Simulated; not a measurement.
Values are calculated unless marked as measured or tabulated.
All-electron atom: P4+ in [Ne] 3s1. Level of theory: Dirac Kohn-Sham, LDA (Slater exchange, Perdew-Zunger correlation), spin-unpolarised, spherical densities, finite nucleus; Fermi nuclear charge, rms radius 3.1889 fm (a radial shooting solver on a logarithmic mesh with Libxc functionals).

Unscreened Slater integrals over Kohn-Sham orbitals (cm^-1). Large and small components are both included. Empty in this configuration: 3p1/2.

integral          value
F0(3s1/2,3s1/2)  123700
F0(3s1/2,2p3/2)  163170
G1(3s1/2,2p3/2)   13954
F0(3s1/2,2p1/2)  163250
G1(3s1/2,2p1/2)   13947
F0(3s1/2,2s1/2)  161650
G0(3s1/2,2s1/2)   11115
F0(3s1/2,3p1/2)  119120
G1(3s1/2,3p1/2)   79920
F0(2p3/2,2p3/2)  417970
F2(2p3/2,2p3/2)  192700
F0(2p3/2,2p1/2)  418940
G2(2p3/2,2p1/2)  192810
F0(2p3/2,2s1/2)  397140
G1(2p3/2,2s1/2)  235700
F0(2p3/2,3p1/2)  155080
G2(2p3/2,3p1/2)   12913
F0(2p1/2,2p1/2)  419920
F0(2p1/2,2s1/2)  397930
G1(2p1/2,2s1/2)  235670
F0(2p1/2,3p1/2)  155180
G0(2p1/2,3p1/2)   12966
F0(2s1/2,2s1/2)  383450
F0(2s1/2,3p1/2)  153030
G1(2s1/2,3p1/2)   10001
F0(3p1/2,3p1/2)  115110

Cost: the run behind this needed 0.07 s of wall time on one thread of Intel Xeon Platinum 8488C. The host was shared, so the time is rough.
